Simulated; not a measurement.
Sn2+, configuration [Kr] 4d10 5s1 6s1 (not the ground configuration). Calculated with a radial shooting solver on a logarithmic mesh with Libxc functionals: scalar-relativistic Kohn-Sham, r2SCAN, spin-polarised, spherical densities, finite nucleus; open shells are filled with parallel spins first (spin-orbit coupling, left out, can overturn this in heavy ions); meta-GGA in the generalised Kohn-Sham scheme; Fermi nuclear charge, rms radius 4.6519 fm.

Unscreened Slater integrals over Kohn-Sham orbitals (eV). They are taken over the spin-up orbitals. Empty in this configuration: 5p.

F0(6s,6s): 5.1180
F0(6s,5s): 6.2974
G0(6s,5s): 0.38437
F0(6s,4d): 6.7288
G2(6s,4d): 0.30038
F0(6s,4p): 6.8055
G1(6s,4p): 0.18668
F0(6s,5p): 6.1191
G1(6s,5p): 0.72823
F0(5s,5s): 11.455
F0(5s,4d): 13.906
G2(5s,4d): 2.0270
F0(5s,4p): 14.292
G1(5s,4p): 1.0154
F0(5s,5p): 10.336
G1(5s,5p): 6.7801
F0(4d,4d): 22.681
F2(4d,4d): 11.398
F4(4d,4d): 7.5031
F0(4d,4p): 24.790
F2(4d,4p): 12.450
G1(4d,4p): 15.791
G3(4d,4p): 9.7146
F0(4d,5p): 11.912
F2(4d,5p): 3.4046
G1(4d,5p): 1.2211
G3(4d,5p): 1.0875
F0(4p,4p): 27.587
F2(4p,4p): 14.494
F0(4p,5p): 12.168
F2(4p,5p): 2.7779
G0(4p,5p): 0.55408
G2(4p,5p): 0.71019
F0(5p,5p): 9.5284
F2(5p,5p): 5.1191

Run time: the calculation behind this needed 0.34 s (wall time) on one thread (processor not recorded).
